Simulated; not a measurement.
Species: Re I. Configuration: [Xe] 4f14 5d(up 4, down 1) 6s2 (spins set by hand, not the high-spin state).

All-electron calculation, scalar-relativistic Kohn-Sham, LDA (Slater exchange, Perdew-Wang correlation), spin-polarised, spherical densities, finite nucleus; Fermi nuclear charge, rms radius 5.3698 fm. Program: a radial shooting solver on a logarithmic mesh with Libxc functionals.

Energy parts (Ry):
part                       energy
total                 -33359.7238
kinetic                36841.0350
electron-nucleus      -82582.9627
Hartree                13023.7833
exchange-correlation    -641.5794

Orbitals (lengths in bohr, moments of r in powers of bohr; <r^-3> diverges for s and p1/2; r(90%) holds 90 % of the orbital's charge):
orbital	occ.	eigenvalue (Ry)	r(90%)	<r^4>	<r^-3>
1s up	1	-5260.783	0.0329	5.471e-07	-
1s down	1	-5260.783	0.0329	5.471e-07	-
2s up	1	-912.2732	0.118	0.00008186	-
2s down	1	-912.2632	0.118	0.00008186	-
2p up	3	-796.6872	0.111	0.00006459	20780
2p down	3	-796.6788	0.111	0.00006459	20780
3s up	1	-211.1681	0.290	0.003002	-
3s down	1	-211.1636	0.290	0.003002	-
3p up	3	-177.0698	0.296	0.003238	4657
3p down	3	-177.0649	0.296	0.003238	4657
3d up	5	-138.2739	0.278	0.002497	595.1
3d down	5	-138.2666	0.278	0.002497	595.1
4s up	1	-44.01090	0.633	0.06987	-
4s down	1	-44.00091	0.633	0.06985	-
4p up	3	-32.81650	0.681	0.09320	1093
4p down	3	-32.80641	0.681	0.09312	1093
4d up	5	-18.75076	0.750	0.1354	119.9
4d down	5	-18.73846	0.749	0.1351	119.9
5s up	1	-6.31244	1.49	2.147	-
5s down	1	-6.22777	1.48	2.115	-
5p up	3	-3.51165	1.77	4.252	163.5
5p down	3	-3.40540	1.76	4.198	165.9
4f up	7	-3.13101	0.958	0.4088	20.95
4f down	7	-3.10897	0.952	0.3968	21.04
6s up	1	-0.48102	4.46	170.5	-
5d up	4	-0.45735	3.03	39.52	8.080
6s down	1	-0.41354	4.70	209.4	-
5d down	1	-0.34203	3.21	51.29	7.823

The highest occupied level is 5d down at -4.654 eV. The density falls to 0.001 e/bohr^3 at r = 4.69 bohr.

The calculation behind this took 0.37 s of wall time on one thread (processor not recorded).
